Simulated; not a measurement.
Program: an electronic-structure code.

Input file:

```yaml
crystal:
  periodic: [false, false, false]
  atoms:
    - { symbol: Si, position_ang: [0.0064, -0.2407, 0.4139] }
    - { symbol: O, position_ang: [1.6457, 0.1664, -0.7776] }
    - { symbol: C, position_ang: [-0.3743, -1.7186, -0.7483] }
    - { symbol: C, position_ang: [-1.4728, 0.9259, 0.1468] }
    - { symbol: H, position_ang: [0.3301, -0.9145, 1.6714] }
    - { symbol: H, position_ang: [1.9208, 1.1775, -0.0529] }
    - { symbol: S, position_ang: [1.1759, 1.7343, 1.4761] }
    - { symbol: H, position_ang: [1.4343, 0.4154, -1.6764] }
    - { symbol: H, position_ang: [-1.2091, -2.2869, -0.35] }
    - { symbol: H, position_ang: [0.4662, -2.4, -0.8372] }
    - { symbol: H, position_ang: [-0.6499, -1.41, -1.7531] }
    - { symbol: H, position_ang: [-2.3147, 0.3964, -0.2877] }
    - { symbol: H, position_ang: [-1.7927, 1.35, 1.0927] }
    - { symbol: H, position_ang: [-1.2226, 1.7599, -0.5032] }
    - { symbol: H, position_ang: [2.0566, 1.0448, 2.1853] }
basis:
  gaussian: { orbitals: def2-SVP }
hamiltonian:
  xc: pbe0
  dispersion: d4
neb:
  order_check: false
  images: 7
  f_tol: 0.05
  max_iterations: 8
  final_atoms:
    - { symbol: Si, position_ang: [0.0064, -0.2407, 0.4139] }
    - { symbol: O, position_ang: [1.6457, 0.1664, -0.7776] }
    - { symbol: C, position_ang: [-0.3743, -1.7186, -0.7483] }
    - { symbol: C, position_ang: [-1.4728, 0.9259, 0.1468] }
    - { symbol: H, position_ang: [0.3301, -0.9145, 1.6714] }
    - { symbol: H, position_ang: [1.9208, 1.1775, -0.0529] }
    - { symbol: S, position_ang: [1.1759, 1.7343, 1.4761] }
    - { symbol: H, position_ang: [1.4343, 0.4154, -1.6764] }
    - { symbol: H, position_ang: [-1.2091, -2.2869, -0.35] }
    - { symbol: H, position_ang: [0.4662, -2.4, -0.8372] }
    - { symbol: H, position_ang: [-0.6499, -1.41, -1.7531] }
    - { symbol: H, position_ang: [-2.3147, 0.3964, -0.2877] }
    - { symbol: H, position_ang: [-1.7927, 1.35, 1.0927] }
    - { symbol: H, position_ang: [-1.2226, 1.7599, -0.5032] }
    - { symbol: H, position_ang: [2.0566, 1.0448, 2.1853] }
  initial_path:
    images:
      - { positions_ang: [[0.0064, -0.2407, 0.4139], [1.6457, 0.1664, -0.7776], [-0.3743, -1.7186, -0.7483], [-1.4728, 0.9259, 0.1468], [0.3301, -0.9145, 1.6714], [1.9208, 1.1775, -0.0529], [1.1759, 1.7343, 1.4761], [1.4343, 0.4154, -1.6764], [-1.2091, -2.2869, -0.35], [0.4662, -2.4, -0.8372], [-0.6499, -1.41, -1.7531], [-2.3147, 0.3964, -0.2877], [-1.7927, 1.35, 1.0927], [-1.2226, 1.7599, -0.5032], [2.0566, 1.0448, 2.1853]] }
      - { positions_ang: [[0.0064, -0.2407, 0.4139], [1.6457, 0.1664, -0.7776], [-0.3743, -1.7186, -0.7483], [-1.4728, 0.9259, 0.1468], [0.3301, -0.9145, 1.6714], [1.9208, 1.1775, -0.0529], [1.1759, 1.7343, 1.4761], [1.4343, 0.4154, -1.6764], [-1.2091, -2.2869, -0.35], [0.4662, -2.4, -0.8372], [-0.6499, -1.41, -1.7531], [-2.3147, 0.3964, -0.2877], [-1.7927, 1.35, 1.0927], [-1.2226, 1.7599, -0.5032], [2.0566, 1.0448, 2.1853]] }
      - { positions_ang: [[0.0064, -0.2407, 0.4139], [1.6457, 0.1664, -0.7776], [-0.3743, -1.7186, -0.7483], [-1.4728, 0.9259, 0.1468], [0.3301, -0.9145, 1.6714], [1.9208, 1.1775, -0.0529], [1.1759, 1.7343, 1.4761], [1.4343, 0.4154, -1.6764], [-1.2091, -2.2869, -0.35], [0.4662, -2.4, -0.8372], [-0.6499, -1.41, -1.7531], [-2.3147, 0.3964, -0.2877], [-1.7927, 1.35, 1.0927], [-1.2226, 1.7599, -0.5032], [2.0566, 1.0448, 2.1853]] }
      - { positions_ang: [[0.0064, -0.2407, 0.4139], [1.6457, 0.1664, -0.7776], [-0.3743, -1.7186, -0.7483], [-1.4728, 0.9259, 0.1468], [0.3301, -0.9145, 1.6714], [1.9208, 1.1775, -0.0529], [1.1759, 1.7343, 1.4761], [1.4343, 0.4154, -1.6764], [-1.2091, -2.2869, -0.35], [0.4662, -2.4, -0.8372], [-0.6499, -1.41, -1.7531], [-2.3147, 0.3964, -0.2877], [-1.7927, 1.35, 1.0927], [-1.2226, 1.7599, -0.5032], [2.0566, 1.0448, 2.1853]] }
      - { positions_ang: [[0.0064, -0.2407, 0.4139], [1.6457, 0.1664, -0.7776], [-0.3743, -1.7186, -0.7483], [-1.4728, 0.9259, 0.1468], [0.3301, -0.9145, 1.6714], [1.9208, 1.1775, -0.0529], [1.1759, 1.7343, 1.4761], [1.4343, 0.4154, -1.6764], [-1.2091, -2.2869, -0.35], [0.4662, -2.4, -0.8372], [-0.6499, -1.41, -1.7531], [-2.3147, 0.3964, -0.2877], [-1.7927, 1.35, 1.0927], [-1.2226, 1.7599, -0.5032], [2.0566, 1.0448, 2.1853]] }
      - { positions_ang: [[0.0064, -0.2407, 0.4139], [1.6457, 0.1664, -0.7776], [-0.3743, -1.7186, -0.7483], [-1.4728, 0.9259, 0.1468], [0.3301, -0.9145, 1.6714], [1.9208, 1.1775, -0.0529], [1.1759, 1.7343, 1.4761], [1.4343, 0.4154, -1.6764], [-1.2091, -2.2869, -0.35], [0.4662, -2.4, -0.8372], [-0.6499, -1.41, -1.7531], [-2.3147, 0.3964, -0.2877], [-1.7927, 1.35, 1.0927], [-1.2226, 1.7599, -0.5032], [2.0566, 1.0448, 2.1853]] }
      - { positions_ang: [[0.0064, -0.2407, 0.4139], [1.6457, 0.1664, -0.7776], [-0.3743, -1.7186, -0.7483], [-1.4728, 0.9259, 0.1468], [0.3301, -0.9145, 1.6714], [1.9208, 1.1775, -0.0529], [1.1759, 1.7343, 1.4761], [1.4343, 0.4154, -1.6764], [-1.2091, -2.2869, -0.35], [0.4662, -2.4, -0.8372], [-0.6499, -1.41, -1.7531], [-2.3147, 0.3964, -0.2877], [-1.7927, 1.35, 1.0927], [-1.2226, 1.7599, -0.5032], [2.0566, 1.0448, 2.1853]] }
      - { positions_ang: [[0.0064, -0.2407, 0.4139], [1.6457, 0.1664, -0.7776], [-0.3743, -1.7186, -0.7483], [-1.4728, 0.9259, 0.1468], [0.3301, -0.9145, 1.6714], [1.9208, 1.1775, -0.0529], [1.1759, 1.7343, 1.4761], [1.4343, 0.4154, -1.6764], [-1.2091, -2.2869, -0.35], [0.4662, -2.4, -0.8372], [-0.6499, -1.41, -1.7531], [-2.3147, 0.3964, -0.2877], [-1.7927, 1.35, 1.0927], [-1.2226, 1.7599, -0.5032], [2.0566, 1.0448, 2.1853]] }
      - { positions_ang: [[0.0064, -0.2407, 0.4139], [1.6457, 0.1664, -0.7776], [-0.3743, -1.7186, -0.7483], [-1.4728, 0.9259, 0.1468], [0.3301, -0.9145, 1.6714], [1.9208, 1.1775, -0.0529], [1.1759, 1.7343, 1.4761], [1.4343, 0.4154, -1.6764], [-1.2091, -2.2869, -0.35], [0.4662, -2.4, -0.8372], [-0.6499, -1.41, -1.7531], [-2.3147, 0.3964, -0.2877], [-1.7927, 1.35, 1.0927], [-1.2226, 1.7599, -0.5032], [2.0566, 1.0448, 2.1853]] }
  n_images: 5
```

Launched with:

```bash
$ dft run input.yaml --threads 4 --pin off --max-ram 5120MiB --backend cpu --events-out ev --progress --plain --runs-dir out
```

Problem. Does this input run?

Solution. The program refused the input.

```
Error: YAML parse error: error: line 56 column 3: unknown field `n_images`, expected one of images, spring, climbing, order_check, relax_end_points, f_tol, exx_force_gate, max_iterations, max_displacement, density_extrapolation, optimiser, initial_path, freeze_fraction, magnetization_jump, magnetization_bend, levels_near_fermi, parallel_images, constraints, final_atoms
  --> <input>:56:3
   |
54 |       - { positions_ang: [[0.0064, -0.2407, 0.4139], [1.6457, 0.166…
55 |       - { positions_ang: [[0.0064, -0.2407, 0.4139], [1.6457, 0.166…
56 |   n_images: 5
   |   ^ unknown field `n_images`, expected one of images, spring, climbing, order_check, relax_end_points, f_tol, exx_force_gate, max_iterations, max_displacement, density_extrapolation, optimiser, initial_path, freeze_fraction, magnetization_jump, magnetization_bend, levels_near_fermi, parallel_images, constraints, final_atoms
```

The PBE0-D4/def2-SVP path search behind this (15 atoms in its input) lasted 0.03 s of wall time on 4 threads of Arm Neoverse N1. The host was shared, and the program was a development build.
